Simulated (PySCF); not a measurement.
PySCF input (CCSD(T)/cc-pVDZ):

```python
from pyscf import gto, scf, mp, cc as ccmod

mol = gto.M(
    atom='''
    Si    0.03858894    1.07081038    0.72376411
    H    -0.40589420    2.33326445    0.05968674
    Si   -0.00464664   -0.97687689   -0.56564405
    H     0.89622569   -0.58553979   -1.66984495
    H    -1.44007183   -1.01126025   -0.91542632
    H     0.47454813   -2.05153326    0.31190368
    ''',
    basis='cc-pvdz',
    charge=1,
    spin=1,
    verbose=4,
)

mf = scf.UHF(mol)
mf.conv_tol = 1e-10
mf.max_cycle = 100
mf.kernel()
mo, _, stable, _ = mf.stability(return_status=True)
if not stable:
    mf.kernel(mf.make_rdm1(mo, mf.mo_occ))
mp2 = mp.MP2(mf, frozen=10).run()
cc = ccmod.CCSD(mf, frozen=10)
cc.max_cycle = 100
cc.kernel()
et = cc.ccsd_t()
print(f'E(CCSD(T)) = {cc.e_tot + et:.9f}')
```

Output:

```
PySCF version 2.14.0

[INPUT] verbose = 4
[INPUT] num. atoms = 6
[INPUT] num. electrons = 31
[INPUT] charge = 1
[INPUT] spin (= nelec alpha-beta = 2S) = 1
[INPUT] symmetry False subgroup None
[INPUT] Mole.unit = angstrom
[INPUT] Symbol           X                Y                Z      unit          X                Y                Z       unit  Magmom
[INPUT]  1 Si     0.038588940000   1.070810380000   0.723764110000 AA    0.072922528037   2.023538349541   1.367715946690 Bohr   0.0
[INPUT]  2 H     -0.405894200000   2.333264450000   0.059686740000 AA   -0.767028873549   4.409230786684   0.112791591868 Bohr   0.0
[INPUT]  3 Si    -0.004646640000  -0.976876890000  -0.565644050000 AA   -0.008780876999  -1.846029779517  -1.068912338490 Bohr   0.0
[INPUT]  4 H      0.896225690000  -0.585539790000  -1.669844950000 AA    1.693621099899  -1.106509838135  -3.155549625988 Bohr   0.0
[INPUT]  5 H     -1.440071830000  -1.011260250000  -0.915426320000 AA   -2.721341358401  -1.911004913159  -1.729905032018 Bohr   0.0
[INPUT]  6 H      0.474548130000  -2.051533260000   0.311903680000 AA    0.896765998624  -3.876835996836   0.589412532444 Bohr   0.0

nuclear repulsion = 73.3285012731667
number of shells = 22
number of NR pGTOs = 110
number of NR cGTOs = 56
basis = cc-pvdz
ecp = {}

******** <class 'pyscf.scf.uhf.UHF'> ********
method = UHF
initial guess = minao
damping factor = 0
level_shift factor = 0
DIIS = <class 'pyscf.scf.diis.CDIIS'>
diis_start_cycle = 1
diis_space = 8
diis_damp = 0
SCF conv_tol = 1e-10
SCF conv_tol_grad = None
SCF max_cycles = 100
direct_scf = True
direct_scf_tol = 1e-13
number electrons alpha = 16  beta = 15
Set gradient conv threshold to 1e-05
init E= -579.737024228224
  alpha nocc = 16  HOMO = -0.139133436490073  LUMO = -0.0716960138838609
  beta  nocc = 15  HOMO = -0.315702859499566  LUMO = -0.139133436490073

WARN: HOMO -0.139133436490073 >= LUMO -0.139133436490073

cycle= 1 E= -579.782270498482  delta_E= -0.0452  |g|= 0.233  |ddm|= 1.25
  alpha nocc = 16  HOMO = -0.602717156137565  LUMO = -0.266056550318286
  beta  nocc = 15  HOMO = -0.680470353653019  LUMO = -0.285854596770444
  HOMO = -0.602717156138  LUMO = -0.28585459677  gap/eV = 8.62227
cycle= 2 E= -579.846042666718  delta_E= -0.0638  |g|= 0.0607  |ddm|= 0.45
  alpha nocc = 16  HOMO = -0.565949435467335  LUMO = -0.206852352054929
  beta  nocc = 15  HOMO = -0.631744277688839  LUMO = -0.216160138908188
  HOMO = -0.565949435467  LUMO = -0.216160138908  gap/eV = 9.51825
cycle= 3 E= -579.851422633418  delta_E= -0.00538  |g|= 0.0222  |ddm|= 0.0965
  alpha nocc = 16  HOMO = -0.576089884966804  LUMO = -0.208004653648948
  beta  nocc = 15  HOMO = -0.638445085562692  LUMO = -0.210459337735687
  HOMO = -0.576089884967  LUMO = -0.210459337736  gap/eV = 9.94931
cycle= 4 E= -579.852486685935  delta_E= -0.00106  |g|= 0.00682  |ddm|= 0.0536
  alpha nocc = 16  HOMO = -0.578724480708428  LUMO = -0.208903116443467
  beta  nocc = 15  HOMO = -0.639857495967696  LUMO = -0.209630235987272
  HOMO = -0.578724480708  LUMO = -0.209630235987  gap/eV = 10.04357
cycle= 5 E= -579.852623709617  delta_E= -0.000137  |g|= 0.00264  |ddm|= 0.0193
  alpha nocc = 16  HOMO = -0.579134482606218  LUMO = -0.208516066832889
  beta  nocc = 15  HOMO = -0.640132991793581  LUMO = -0.208954430220626
  HOMO = -0.579134482606  LUMO = -0.208954430221  gap/eV = 10.07311
cycle= 6 E= -579.85265057202  delta_E= -2.69e-05  |g|= 0.00124  |ddm|= 0.00833
  alpha nocc = 16  HOMO = -0.579066790407927  LUMO = -0.20844690415999
  beta  nocc = 15  HOMO = -0.640087696293495  LUMO = -0.208901108503454
  HOMO = -0.579066790408  LUMO = -0.208901108503  gap/eV = 10.07272
cycle= 7 E= -579.852657625305  delta_E= -7.05e-06  |g|= 0.000542  |ddm|= 0.00471
  alpha nocc = 16  HOMO = -0.57899081892456  LUMO = -0.20838663950239
  beta  nocc = 15  HOMO = -0.640051191781524  LUMO = -0.208906796549669
  HOMO = -0.578990818925  LUMO = -0.20890679655  gap/eV = 10.07050
cycle= 8 E= -579.852659112957  delta_E= -1.49e-06  |g|= 0.000187  |ddm|= 0.00255
  alpha nocc = 16  HOMO = -0.578996534254579  LUMO = -0.208403653945487
  beta  nocc = 15  HOMO = -0.640033264970132  LUMO = -0.208923903994319
  HOMO = -0.578996534255  LUMO = -0.208923903994  gap/eV = 10.07019
cycle= 9 E= -579.852659259862  delta_E= -1.47e-07  |g|= 7.13e-05  |ddm|= 0.000724
  alpha nocc = 16  HOMO = -0.578990658502404  LUMO = -0.20840270635363
  beta  nocc = 15  HOMO = -0.640012038502548  LUMO = -0.208915441942115
  HOMO = -0.578990658502  LUMO = -0.208915441942  gap/eV = 10.07026
cycle= 10 E= -579.85265928067  delta_E= -2.08e-08  |g|= 2.33e-05  |ddm|= 0.000272
  alpha nocc = 16  HOMO = -0.578991618412553  LUMO = -0.208406540977084
  beta  nocc = 15  HOMO = -0.640011613548632  LUMO = -0.208916145750562
  HOMO = -0.578991618413  LUMO = -0.208916145751  gap/eV = 10.07027
cycle= 11 E= -579.852659282764  delta_E= -2.09e-09  |g|= 8.83e-06  |ddm|= 8.76e-05
  alpha nocc = 16  HOMO = -0.578990736801297  LUMO = -0.208406539748484
  beta  nocc = 15  HOMO = -0.640011192284091  LUMO = -0.208915579558291
  HOMO = -0.578990736801  LUMO = -0.208915579558  gap/eV = 10.07026
cycle= 12 E= -579.852659283043  delta_E= -2.79e-10  |g|= 3.17e-06  |ddm|= 3.61e-05
  alpha nocc = 16  HOMO = -0.578991193574432  LUMO = -0.208406920647521
  beta  nocc = 15  HOMO = -0.64001160666898  LUMO = -0.208915976478969
  HOMO = -0.578991193574  LUMO = -0.208915976479  gap/eV = 10.07026
cycle= 13 E= -579.852659283075  delta_E= -3.19e-11  |g|= 1.25e-06  |ddm|= 1.24e-05
  alpha nocc = 16  HOMO = -0.578991032676037  LUMO = -0.208406691663663
  beta  nocc = 15  HOMO = -0.640011255704434  LUMO = -0.208915759386112
  HOMO = -0.578991032676  LUMO = -0.208915759386  gap/eV = 10.07026
Extra cycle  E= -579.852659283078  delta_E= -2.5e-12  |g|= 8.04e-07  |ddm|= 2.16e-06
converged SCF energy = -579.852659283078  <S^2> = 0.76044923  2S+1 = 2.0104221
uhf_internal: lowest eigs of H = [0.09841584 0.16646706 0.25260143]
<class 'pyscf.scf.uhf.UHF'> wavefunction is stable in the internal stability analysis

******** <class 'pyscf.mp.ump2.UMP2'> ********
nocc = (np.int64(6), np.int64(5)), nmo = (46, 46)
frozen orbitals 10
E(UMP2) = -580.011289687113  E_corr = -0.158630404035803
E(SCS-UMP2) = -580.02507553709  E_corr = -0.172416254011979
E_corr(same-spin) = -0.0207002663434445
E_corr(oppo-spin) = -0.137930137692359

******** <class 'pyscf.cc.uccsd.UCCSD'> ********
CC2 = 0
CCSD nocc = (np.int64(6), np.int64(5)), nmo = (46, 46)
frozen orbitals 10
max_cycle = 100
direct = 0
conv_tol = 1e-07
conv_tol_normt = 1e-06
diis_space = 6
diis_start_cycle = 0
diis_start_energy_diff = 1e+09
Init t2, MP2 energy = -0.158630403224317
Init E_corr(UCCSD) = -0.158630403225131
cycle = 1  E_corr(UCCSD) = -0.189884515725387  dE = -0.0312541125  norm(t1,t2) = 0.0743786
cycle = 2  E_corr(UCCSD) = -0.198250126424769  dE = -0.0083656107  norm(t1,t2) = 0.0291691
cycle = 3  E_corr(UCCSD) = -0.202998149360176  dE = -0.00474802294  norm(t1,t2) = 0.0149703
cycle = 4  E_corr(UCCSD) = -0.202959489437569  dE = 3.86599226e-05  norm(t1,t2) = 0.0046544
cycle = 5  E_corr(UCCSD) = -0.202866135303427  dE = 9.33541341e-05  norm(t1,t2) = 0.00246014
cycle = 6  E_corr(UCCSD) = -0.202916995268629  dE = -5.08599652e-05  norm(t1,t2) = 0.00113084
cycle = 7  E_corr(UCCSD) = -0.202925783921127  dE = -8.7886525e-06  norm(t1,t2) = 0.000490513
cycle = 8  E_corr(UCCSD) = -0.202929428693436  dE = -3.64477231e-06  norm(t1,t2) = 0.000262397
cycle = 9  E_corr(UCCSD) = -0.202928726983429  dE = 7.01710007e-07  norm(t1,t2) = 0.00013003
cycle = 10  E_corr(UCCSD) = -0.202927373398682  dE = 1.35358475e-06  norm(t1,t2) = 4.41993e-05
cycle = 11  E_corr(UCCSD) = -0.202926273432077  dE = 1.0999666e-06  norm(t1,t2) = 1.80614e-05
cycle = 12  E_corr(UCCSD) = -0.202925835006334  dE = 4.38425743e-07  norm(t1,t2) = 7.56783e-06
cycle = 13  E_corr(UCCSD) = -0.20292568301427  dE = 1.51992064e-07  norm(t1,t2) = 3.89045e-06
cycle = 14  E_corr(UCCSD) = -0.202925678639243  dE = 4.37502709e-09  norm(t1,t2) = 1.67548e-06
cycle = 15  E_corr(UCCSD) = -0.202925692658279  dE = -1.40190353e-08  norm(t1,t2) = 7.21508e-07
UCCSD converged
E(UCCSD) = -580.0555849757359  E_corr = -0.2029256926582786
UCCSD(T) correction = -0.00492379833722057
E(CCSD(T)) = -580.060508774
```
